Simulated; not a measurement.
A nudged elastic band was laid between two geometries of H₃SSn (5 atoms, charge 0, multiplicity 2).

All numbers below come from UKS B3LYP-D4/def2-SVP.

| Quantity | Value |
| --- | --- |
| movable images | 9 |
| climbing image | yes |
| spring | 5.0 eV/Å² |
| optimiser | quadratic models (default) |
| start path | through a guess of the saddle point |
| force threshold | 0.03 eV/Å |
| iteration limit | 57 |
| end points | relaxed |

First end point:

```xyz
5
Properties=species:S:1:pos:R:3
S 1.081 -0.854 0.985
Sn -0.026 0.400 -0.827
H 0.270 -1.932 0.863
H -1.748 0.272 -0.553
H 0.472 2.039 -0.509
```

Last end point:

```xyz
5
Properties=species:S:1:pos:R:3
S 0.112 -1.419 0.918
Sn -0.242 0.273 -0.842
H 1.455 -1.244 0.949
H -1.942 0.625 -0.691
H 0.668 1.692 -0.375
```

(1) Which bonds break or form, and what moves?

(2) Give the energies along the band, and the barrier.

(3) What is the geometry of the highest image?

(4) What are the harmonic wavenumbers there?

Answers

(1) No bond is made or broken. The dihedral H3–S1–Sn2–H5 goes from 161 to -47°. The two ends are copies of one structure, up to a mirror image or an exchange of like atoms.

(2) The forces met the threshold. The highest image is number 5 of 0 to 10, 0.120 eV above the ends, which have the same energy within 2 meV. A vibrational analysis at the climbing image gives one clearly imaginary mode, 281i cm⁻¹: a first-order saddle point.

```tsv
image	path coordinate (Å)	energy (eV)	dihedral H3–S1–Sn2–H5 (°)
0	0.00	0.000	161
1	0.24	0.008	176
2	0.48	0.033	-169
3	0.72	0.071	-153
4	0.96	0.105	-137
5	1.20	0.120	-122
6	1.44	0.105	-106
7	1.68	0.071	-91
8	1.91	0.034	-77
9	2.15	0.009	-62
10	2.39	0.000	-47
```

(3) 
```xyz
5
Properties=species:S:1:pos:R:3:forces:R:3
S 0.509 -0.924 1.314 0.00 -0.01 0.00
Sn -0.184 0.330 -0.702 0.00 0.00 0.00
H 1.044 -1.947 0.609 0.00 0.01 0.00
H -1.906 0.575 -0.613 0.00 0.00 0.00
H 0.586 1.892 -0.650 0.00 0.00 0.00
```

(4) 281i, 324, 466, 510, 697, 705, 1774, 1815, 2670 cm⁻¹.

The run took 4.4 min on 1 thread of Intel(R) Xeon(R) Processor @ 2.70GHz, on a shared host, peak memory 0.17 GiB.
